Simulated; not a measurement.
Reactions of CH$_{5}$AlClN (`C[NH][AlH][Cl]`).

Gas-phase electronic energies from the program, PBE0-D4/def2-TZVP geometries. CCSD(T)/CBS is the MP2 limit (def2-TZVPP, def2-QZVPP) plus CCSD(T) − MP2 in def2-TZVPP, frozen cores. This one scheme is used for every species, atoms too. Functionals use def2-TZVPP. No spin–orbit coupling; open shells (•) take unrestricted orbitals. Spin–orbit coupling would lower the free atoms: a little for Al, C, Cl. Each species was taken in one conformer, which may not be the lowest.

```tsv
reaction	CCSD(T)/CBS(def2) (kcal/mol)
`C[NH][AlH][Cl]` + H–F → `C[NH][AlH][F]` + HCl	?
`C[NH][AlH][Cl]` + NH₃ → `C[NH][AlH][NH2]` + HCl	20.2
`C[NH][AlH][Cl]` + H₂ → `C[NH][AlH2]` + HCl	36.4
`C[NH][AlH][Cl]` → Al• + C• + Cl• + 5 H• + N•	741.2
`C[NH][AlH][Cl]` + CH₃OH → `C[O][AlH][Cl]` + CH₃NH₂	-9.9
`C[NH][AlH][Cl]` + NH₃ → `[NH2][AlH][Cl]` + CH₃NH₂	?
`C[NH][AlH][Cl]` → `[AlH2][Cl]` + `C=N`	53.4
```

Question: Fill in the missing values. (Best estimate.)

Answer: The calculation gave: `C[NH][AlH][Cl]` + H–F → `C[NH][AlH][F]` + HCl: -3.9 kcal/mol; `C[NH][AlH][Cl]` + NH₃ → `[NH2][AlH][Cl]` + CH₃NH₂: +0.3 kcal/mol.

Largest T1 diagnostic: 0.018, for Al•.

Wall times of runs on species here (2 to 11 atoms): PBE0-D4/def2-TZVPP single point (14 runs), 0.05 to 6.5 s each; PBE0-D4/def2-TZVP vibrational analysis (14 runs), 0.15 s to 4.2 min each. They ran on 2 to 4 threads of AMD EPYC 7R13 or Arm Neoverse V1 (where recorded). Some hosts were shared, so the times are rough. The program was a development build.
